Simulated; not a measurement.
Initial-state core-level shifts of the astatine ion At3+ when its valence configuration changes from [Hg] 6p2. All-electron calculation, scalar-relativistic Kohn-Sham, PBE, spin-unpolarised, spherical densities, finite nucleus; Fermi nuclear charge, rms radius 5.5391 fm. Program: a radial shooting solver on a logarithmic mesh with Libxc functionals. Shifts are changes of the shell-averaged eigenvalues in eV (positive: less bound); the change of the density at the nucleus, which sets a Mossbauer isomer shift, is in e/bohr^3, on a base of 3.807e+06.

valence,2s,4s,4d,5s,density at nucleus
[Xe] 4f14 5d10 6s1 6p3,-1.780,-1.799,-1.793,-1.758,-525.3
[Xe] 4f14 5d9 6s2 6p3,-7.692,-7.328,-7.299,-6.602,+110.8
[Xe] 4f12 5d10 6s2 6p4,-52.011,-48.325,-45.255,-23.833,+807.7
[Xe] 4f14 5d9.5 6s2 6p2.5,-3.835,-3.660,-3.646,-3.308,+55.0
[Xe] 4f14 5d9 6s1 6p4,-9.426,-9.078,-9.043,-8.302,-448.5
[Xe] 4f13 5d10 6s1 6p4,-27.333,-25.684,-24.163,-13.588,-173.6
[Xe] 4f14 5d10 6p4,-3.525,-3.563,-3.550,-3.480,-1068.4
[Xe] 4f13.5 5d10 6s2 6p2.5,-12.693,-11.902,-11.151,-5.929,+196.2
[Xe] 4f13 5d9 6s1 6p5,-35.214,-33.125,-31.567,-20.179,-91.6

Cost: 10 timed runs behind this took 0.19 to 0.21 s of wall time each (median 0.2 s), on one thread (processor not recorded).
